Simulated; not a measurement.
Results of a calculation; reference values are marked as such.
The beryllium ion Be2+, 2 electrons, occupied as 1s1 2p1 (not the ground configuration).

Level of theory: non-relativistic Kohn-Sham, PBEsol, spin-unpolarised, spherical densities, point nucleus (a radial shooting solver on a logarithmic mesh with Libxc functionals).

Energy parts (eV):
total: -241.315
kinetic: 240.319
electron-nucleus: -509.450
Hartree: 61.272
exchange-correlation: -33.456

Orbitals (lengths in bohr, moments of r in powers of bohr):
orbital	occ.	eigenvalue (eV)	<1/r>
1s	1	-164.8697	3.904
2s	0	-28.1131	0.8098
2p	1	-24.6844	0.7761

The highest occupied level is 2p at -24.684 eV. The configuration is held as typed, so some empty levels lie below it. The density falls to 0.001 e/bohr^3 at r = 2.93 bohr.

The run behind this needed 0.05 s of wall time on one thread (processor not recorded).
